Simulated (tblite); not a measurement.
Species: C7H10N (doublet state).
Geometry (GFN2-xTB, Å), atoms numbered from 1 in this order:
```xyz
18
C7H10N angstrom
C      2.5727    0.3480   -0.3799
N      1.9741   -0.5255    0.2848
C      0.6050   -0.4131    0.6762
C     -0.2648   -1.3690   -0.1638
C     -1.6893   -0.8419   -0.0100
C     -1.5227    0.6648    0.0788
C     -0.5596    1.3095   -0.8143
C     -0.0844    0.9443    0.5160
H      2.1409    1.2945   -0.7135
H      3.6017    0.1563   -0.6506
H      0.5679   -0.7157    1.7307
H     -0.1548   -2.4033    0.1546
H      0.0497   -1.2855   -1.2054
H     -2.3264   -1.1329   -0.8460
H     -2.1402   -1.2133    0.9129
H     -2.3777    1.2192    0.4552
H     -0.6013    2.2717   -1.2816
H      0.2005    1.6983    1.2440
```

Computed geometry: GFN2-xTB, gas phase. This method treats the open shell by occupation alone, without spin polarisation.

Masses are those of the commonest isotopes; rigid-rotor values at the optimised geometry. The values belong to one conformer with, in the numbering `[CH2:1]=[N:2][C@@H:3]1[CH2:4][CH2:5][C@@H:6]2[CH:7][C@H:8]12`, C1–N2–C3–C4 107°, N2–C3–C4–C5 -162°, C3–C4–C5–C6 34°, C4–C5–C6–C7 41°, C5–C6–C7–C8 -94°.

Question: What are A, B and C (MHz)?

Answer: Ia = 127.24, Ib = 265.43, Ic = 336.37 u·Å²; 505379 MHz·u·Å²/I gives A = 3972, B = 1904, C = 1502 MHz.

Question: Classify the top.

Answer: An asymmetric top: κ = (2 × 1904 − 3972 − 1502)/(3972 − 1502) = -0.67.

Question: What does the inertial defect say?

Answer: Not planar: Δ = Ic − Ia − Ib = -56.31 u·Å². For a rigid frame Δ = −2 Σ m c², so Σ m c² = 28.15 u·Å² lies off the ab plane: 10.32 from hydrogen and 17.84 from heavier atoms. The atom farthest from that plane is 1.55 Å away.

Question: List the rotational levels J(Ka,Kc) to J = 3 (K).

Answer: Above 0(0,0), as E/k:
J = 1: 1(0,1) 0.163, 1(1,1) 0.263, 1(1,0) 0.282
J = 2: 2(0,2) 0.488, 2(1,2) 0.570, 2(1,1) 0.628, 2(2,1) 0.926, 2(2,0) 0.928
J = 3: 3(0,3) 0.968, 3(1,3) 1.030, 3(1,2) 1.146, 3(2,2) 1.416, 3(2,1) 1.429, 3(3,1) 1.962, 3(3,0) 1.962

Question: Estimate the classical rotational partition function at 10 K, 50 K and 500 K.

Answer: Point group C1, symmetry number σ = 1; q = (√π/σ)·√((kT/h)³/(ABC)), k/h = 20836.6 MHz/K: 1580 at 10 K, 17700 at 50 K, 559000 at 500 K.

For this open shell read J as N, the rotation without spin; fine and hyperfine splittings come on top. Its GFN2-xTB frequencies are all real (lowest 54 cm⁻¹). No vibrational averaging or centrifugal distortion is included, and the geometry carries the error of its method.

Hardware: Arm Neoverse V2, one thread, shared host with 96 logical CPUs at a one-minute load of 68. Cost: 0.43 s of wall time. These figures are those of the optimisation.
